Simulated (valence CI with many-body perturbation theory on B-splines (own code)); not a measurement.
**Hyperfine factors and g values of Fm84+**

Calculated by valence CI with perturbative core correlation (CI+MBPT): six valence electrons over a frozen Dirac-Fock core [Ne], radial functions for each j: 9 s, 9 p, 8 d, 6 f, 3 g, 1 h, with the one-electron correlation potential Σ1, the two-electron term Σ2, the three-electron term Σ3, Breit, model QED; selected CI, second order for the rest, scaled by the run's own slope (own B-spline code, finite nucleus).

The last digits are not significant, and no measured levels were compared; by estimate large intervals hold to a few tenths of a per cent, small ones and those within an open d or f shell to about a per cent. Among the levels kept, up to 1400 cm⁻¹ of a level comes from second order outside the variational space, and about a tenth of that is noise between levels of different J, which matters for small intervals.

A/g_I is the dipole constant over the nuclear g factor μ/I (μ in nuclear magnetons, uniformly magnetised nucleus), B/Q the quadrupole constant per barn. Both hold the static response of the core; the bare values leave it out. Large factors of s and p1/2 electrons are usually good to 5 to 10 %; those of open d and f shells near neutrality can be off by tens of per cent, and small factors of p3/2, d and f electrons come from cancelling terms and can be off by a factor of two or in sign, in half-filled shells by more. B is blank for J = 1/2, where it vanishes, and for nearly pure S terms. Energies count from the lowest level. Levels with J = 0 are left out.

Levels are named by their leading jj configuration (3d3/2^4 stands for four electrons in 3d with j = 3/2), which in mixed levels can hold well under half, so a name can repeat and another be missing. Letters in brackets count levels of one name in rising energy.

```
                             Level  E (eV)      g  A/g_I (MHz)  A/g_I bare  B/Q (MHz/b)  B/Q bare
        (3s^2 3p1/2^2 3p3/2^2) J=2     0.0  1.311       610000      605000        39900     39500
    (3s^2 3p1/2^2 3p3/2 3d3/2) J=2   348.6  1.034       470000      474000        -6910     -6590
    (3s^2 3p1/2^2 3p3/2 3d3/2) J=3   361.7  1.051       469000      473000      1550000   1540000
    (3s^2 3p1/2^2 3p3/2 3d3/2) J=1   362.2  1.059       463000      468000      -625000   -622000
    (3s^2 3p1/2^2 3p3/2 3d5/2) J=4   675.0  1.229       304000      307000      1540000   1530000
    (3s^2 3p1/2^2 3p3/2 3d5/2) J=2   688.7  1.199       166000      172000      -880000   -870000
        (3s^2 3p1/2^2 3d3/2^2) J=2   712.6  0.760       331000      344000         3680      3890
    (3s^2 3p1/2^2 3p3/2 3d5/2) J=3   713.6  1.206       267000      270000      -150000   -145000
    (3s^2 3p1/2^2 3p3/2 3d5/2) J=1   731.5  1.061      -242000     -227000       197000    197000
    (3s^2 3p1/2^2 3d3/2 3d5/2) J=3  1047.8  1.059       183000      192000        62000     62200
    (3s^2 3p1/2^2 3d3/2 3d5/2) J=2  1063.7  1.148       141000      149000      -117000   -120000
    (3s^2 3p1/2^2 3d3/2 3d5/2) J=4  1069.0  1.032       201000      210000       446000    453000
    (3s^2 3p1/2^2 3d3/2 3d5/2) J=1  1072.8  1.484       -31100      -28600        85500     86800
        (3s^2 3p1/2^2 3d5/2^2) J=4  1395.0  1.170       125000      131000       188000    191000
        (3s^2 3p1/2^2 3d5/2^2) J=2  1410.0  1.183       124000      131000      -126000   -128000
          (3s^2 3p1/2 3p3/2^3) J=1  1578.1  1.478     -2010000    -1980000      -671000   -665000
          (3s^2 3p1/2 3p3/2^3) J=2  1590.5  1.135      3250000     3210000     -1390000  -1370000
          (3s 3p1/2^2 3p3/2^3) J=2  1880.8  1.426      6780000     6670000     -1200000  -1190000
(3s^2 3p1/2 3p3/2^2 3d3/2) J=1 [a]  1898.2  1.153     -3180000    -3110000      -403000   -401000
(3s^2 3p1/2 3p3/2^2 3d3/2) J=2 [a]  1910.9  1.031      1500000     1490000      -649000   -643000
(3s^2 3p1/2 3p3/2^2 3d3/2) J=3 [a]  1921.3  1.040      1510000     1500000        79200     81200
(3s^2 3p1/2 3p3/2^2 3d3/2) J=1 [b]  1922.2  1.064      1280000     1270000      -338000   -336000
    (3s^2 3p1/2 3p3/2^2 3d3/2) J=4  1930.0  1.024      1830000     1810000       248000    253000
(3s^2 3p1/2 3p3/2^2 3d3/2) J=2 [b]  1953.0  0.774      2890000     2860000       811000    810000
(3s^2 3p1/2 3p3/2^2 3d3/2) J=3 [b]  1974.5  1.142       -72000      -61200       121000    122000
(3s^2 3p1/2 3p3/2^2 3d3/2) J=2 [c]  1990.4  1.240      1560000     1540000      -199000   -201000
(3s^2 3p1/2 3p3/2^2 3d3/2) J=1 [c]  2000.9  1.255      -424000     -409000       790000    783000
(3s^2 3p1/2 3p3/2^2 3d3/2) J=1 [d]  2022.0  1.046     -2700000    -2640000      -620000   -611000
(3s 3p1/2^2 3p3/2^2 3d3/2) J=2 [a]  2207.9  1.370      5530000     5450000      -404000   -405000
(3s 3p1/2^2 3p3/2^2 3d3/2) J=1 [a]  2213.3  1.673      4930000     4850000      -276000   -273000
(3s 3p1/2^2 3p3/2^2 3d3/2) J=3 [a]  2222.3  1.268      4440000     4370000        13500     10700
    (3s 3p1/2^2 3p3/2^2 3d3/2) J=4  2228.2  1.186      3940000     3890000       383000    386000
(3s^2 3p1/2 3p3/2^2 3d5/2) J=4 [a]  2231.5  1.288      -672000     -654000       344000    346000
(3s^2 3p1/2 3p3/2^2 3d5/2) J=3 [a]  2232.1  1.302     -1020000    -1000000       148000    148000
(3s 3p1/2^2 3p3/2^2 3d3/2) J=1 [b]  2247.6  1.060      2470000     2440000        12200     10400
```

Timing: the calculation behind this needed 12 min of wall time on one thread of Intel Xeon at 2.3 GHz. The host was shared with other jobs.
